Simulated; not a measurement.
Reactions of `C=CCC(F)S`.

Computed with an electronic-structure code on PBE0-D4/def2-TZVP structures; ΔE is electronic, products minus reactants. CCSD(T)/CBS is the MP2 limit (def2-TZVPP, def2-QZVPP) plus CCSD(T) − MP2 in def2-TZVPP, frozen cores. This one scheme is used for every species. Functionals use def2-TZVPP. B3LYP here is the variant with VWN-RPA as its local correlation; programs differ in this. For Br, Se outer-core shells are correlated without core-valence functions, which leaves a few kJ/mol of doubt a bond. Scalar relativity is left out up to krypton. Each species was taken in one conformer, which may not be the lowest. Close contacts that the SMILES don't draw, and that count in the energies: S···B 2.15 Å in `BCC(F)S`.

| reaction | B2PLYP (kJ/mol) | B3LYP-D4 (kJ/mol) | CCSD(T)/CBS(def2) (kJ/mol) |
| --- | --- | --- | --- |
| `C=CCC(F)S` + `CN[SiH2]Cl` → `C=CN(C)[SiH2]Cl` + `CC(F)S` | -14 | -17 | -10 |
| `C=CCC(F)S` + HBr → `C=CCBr` + `FCS` | 16 | 18 | 24 |
| `C=CCC(F)S` + `F[Si](F)(F)[SeH]` → `C=C[Se][Si](F)(F)F` + `CC(F)S` | 3 | 1 | 5 |
| `C=CCC(F)S` + `OB(O)O` → `C=CCOB(O)O` + `FCS` | 55 | 55 | 64 |
| `C=CCC(F)S` + `BC` → `BCC(F)S` + `C=CC` | -4 | -2 | -7 |

Largest T1 diagnostic: 0.012, for `BCC(F)S`.

Wall times of runs on species here: PBE0-D4/def2-TZVP vibrational analysis (9 runs), 3.5 s to 4.3 min each. They ran on 2 to 4 threads of various AMD EPYC, Arm Neoverse and Intel Xeon processors (where recorded), plus one NVIDIA H100 GPU for one of the runs. Some shared hosts and GPUs; development build.
